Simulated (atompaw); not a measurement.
## plutonium (Pu): PAW (atompaw) pseudisation with PBE, scalar-relativistic reference atom.

```
Element                 : Pu
Generator               : atompaw 4.2.0.5
Type                    : PAW
Functional              : PBE
Relativity              : scalar-relativistic
Frozen core             : [Xe] 4f14 5d10
Valence charge          : 16
Reference configuration : 5f6 6s2 6p6 6d0 7s1.5 7p0 (charge +0.5)
Partial waves           : 6s (bound): rc 2.00 bohr; 7s (bound): rc 3.00 bohr; 6p (bound): rc 2.75 bohr; 7p (bound, empty): rc 3.00 bohr; 6d (bound, empty): rc 3.00 bohr; 6d channel at 3.65 Ry: rc 3.00 bohr; 5f (bound): rc 1.75 bohr; 5f channel at 1.9 Ry: rc 1.75 bohr
Local potential         : vpsmatchnc scheme with l = 4 at -0.5 Ry, radius 2.30 bohr
Core correction         : smooth core density matched at 2.35 bohr
Augmentation charge     : sinc compensation charge, radius 2.30 bohr; PAW radius 3.00 bohr; waves and projectors: custom polynom vanderbiltortho
```

All-electron outer shells of the reference configuration (PBE, scalar-relativistic, ld1.x):

```json
{"shell": "5p", "level (eV)": "-225.91", "outermost node (bohr)": "0.39", "outermost maximum (bohr)": "0.67"}
{"shell": "5d", "level (eV)": "-108.89", "outermost node (bohr)": "0.41", "outermost maximum (bohr)": "0.76"}
{"shell": "6s", "level (eV)": "-51.98", "outermost node (bohr)": "0.75", "outermost maximum (bohr)": "1.29"}
{"shell": "6p", "level (eV)": "-25.35", "outermost node (bohr)": "0.85", "outermost maximum (bohr)": "1.56"}
{"shell": "7s", "level (eV)": "-6.30", "outermost node (bohr)": "1.69", "outermost maximum (bohr)": "3.38"}
{"shell": "5f", "level (eV)": "-4.90", "outermost node (bohr)": "0.42", "outermost maximum (bohr)": "0.99"}
{"shell": "6d", "level (eV)": "-3.93", "outermost node (bohr)": "1.03", "outermost maximum (bohr)": "2.42"}
{"shell": "7p", "level (eV)": "-2.92", "outermost node (bohr)": "2.17", "outermost maximum (bohr)": "4.80"}
```

**Question.** Does the generator finish with these settings?

**Answer.** Yes, a potential is produced.

**Question.** Estimate the cutoffs (Ry, on a coarse ladder) from which the occupation-weighted sum of valence levels, in a spherical-Bessel basis at the reference potential, stays within 10 and 1 mRy of its value at 400 Ry.

**Answer.** 60 Ry and 100 Ry.

**Question.** What does a ghost test show?

**Answer.** Ghost state, extra bound levels that the all-electron valence spectrum of the same l lacks: s at -47.4 eV. A true bound ghost makes a file unfit for plane-wave use. The logarithmic derivative shows an extra or strongly shifted pseudo pole above the reference energy (p near 0.61 Ry).

**Question.** Is the overlap operator S = 1 + Σ q|β⟩⟨β| positive definite (Bessel basis up to 400 Ry)?

**Answer.** Yes: its lowest eigenvalue is 0.50 (s channel).

**Question.** Which valence shell sets the plane-wave cutoff?

**Answer.** 5f: its level needs 70 Ry to come within 1 mRy, against 12 Ry for 6s.

Time and hardware: the atompaw run behind this needed 10 s on one thread (processor not recorded).
